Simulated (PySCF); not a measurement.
How methods differ on the excitation energy of Po

Po [Xe] 4f14 5d10 6s2 6p4 (3P) → Po [Xe] 4f14 5d10 6s1 6p4 7s1 (5P), as a difference of total energies. Computed with PySCF 2.14 in aug-cc-pwCVTZ-DK3, with the spin-free X2C one-electron Hamiltonian (Gaussian nucleus). Correlated levels: valence: [Xe] 4f14 5d10 frozen; valence and next inner shell: [Kr] 4d10 4f14 frozen. The calculations carry no spin-orbit coupling.

```json
{"method": "UHF", "excitation energy (eV)": "15.511"}
{"method": "LDA", "excitation energy (eV)": "16.796"}
{"method": "PBE", "excitation energy (eV)": "16.480"}
{"method": "PBE0", "excitation energy (eV)": "16.482"}
{"method": "r2SCAN", "excitation energy (eV)": "16.558"}
{"method": "MP2 (valence)", "excitation energy (eV)": "15.499"}
{"method": "SCS-MP2 (valence)", "excitation energy (eV)": "15.621"}
{"method": "MP2 (valence and next inner shell)", "excitation energy (eV)": "16.151"}
{"method": "SCS-MP2 (valence and next inner shell)", "excitation energy (eV)": "16.113"}
```

Problem. How much does correlation contribute at MP2 (valence and next inner shell)?

Solution. 16.151 − (15.511) = 0.640 eV, measured against UHF.

Spin-orbit coupling is strong in these open shells (close to jj coupling). The scalar numbers leave it out and a first-order estimate fails, so it can dominate the gap to the real levels.

The upper state lies above the first ionisation limit, where it may autoionise and the basis confines it. A Rydberg-like electron needs more diffuse functions than a valence basis has.

The promoted electron is Rydberg-like, and one or two diffuse shells describe it only roughly, which tends to raise the upper state.
